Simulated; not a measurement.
Reactions of CH5AlBF2N (`NC(F)[B](F)[AlH2]`).

Program: an electronic-structure code. Geometries: PBE0-D4/def2-TZVP. ΔE: electronic, gas phase. CCSD(T)/CBS adds triple-zeta CCSD(T) − MP2 to the extrapolated MP2 energy (def2 sets, frozen cores). This one scheme is used for every species, atoms too. DFT in def2-TZVPP. No spin–orbit coupling; open shells (•) take unrestricted orbitals. Spin–orbit coupling would lower the free atoms: a little for Al, B, C, F. One conformer a species, not always the lowest. Close contacts that the SMILES don't draw, and that count in the energies: Al···N 2.15 Å in `NC(F)[B](F)[AlH2]`.

| reaction | PBE-D4 (kJ/mol) | r2SCAN-D4 (kJ/mol) |
| --- | --- | --- |
| `NC(F)[B](F)[AlH2]` + SiH₄ → `F[B]([AlH2])[SiH3]` + `NCF` | 54 | 64 |
| `NC(F)[B](F)[AlH2]` + H₂ → `F[BH][AlH2]` + `NCF` | 26 | 28 |
| `NC(F)[B](F)[AlH2]` + `CBF` → `F[BH][AlH2]` + `CB(F)C(N)F` | 53 | 55 |
| `NC(F)[B](F)[AlH2]` + `OCS` → `NC(F)OCS` + `F[BH][AlH2]` | 67 | 64 |
| `NC(F)[B](F)[AlH2]` + CH₃SH → `CSC(N)F` + `F[BH][AlH2]` | 72 | 76 |
| `NC(F)[B](F)[AlH2]` + CH₄ → `CB(F)C(N)F` + `[AlH3]` | 11 | 4 |
| `NC(F)[B](F)[AlH2]` + CH₄ → `C[B](F)[AlH2]` + `NCF` | 31 | 34 |
| `NC(F)[B](F)[AlH2]` + `F[SiH2]Cl` → `F[B](F)[AlH2]` + `NC(F)[SiH2]Cl` | 17 | 26 |
| `NC(F)[B](F)[AlH2]` → Al• + B• + C• + 2 F• + 5 H• + N• | 3992 | 3905 |
| `NC(F)[B](F)[AlH2]` + `[OH][AlH2]` → `F[B]([AlH2])[O][AlH2]` + `NCF` | -122 | -126 |

Task: Give the CCSD(T)/CBS values in the same order. (Best estimate.)

Result: Computed: 63, 19, 52, 65, 73, 3, 31, 28, 3882, -128 kJ/mol.

Largest T1 diagnostic: 0.018, for Al•.

Wall-clock times of runs on species here (2 to 12 atoms): PBE-D4/def2-TZVPP single point (20 runs), 0.1 to 3.8 s each; r2SCAN-D4/def2-TZVPP single point (20 runs), 0.2 to 8 s each; CCSD(T)/def2-TZVPP single point (20 runs), 0.1 s to 5.9 min each; PBE0-D4/def2-TZVP vibrational analysis (16 runs), 0.15 s to 3.3 min each. They ran on 2 to 4 threads of various AMD EPYC, Arm Neoverse and Intel Xeon processors (where recorded). Some hosts were shared with other jobs. The program was a development build.
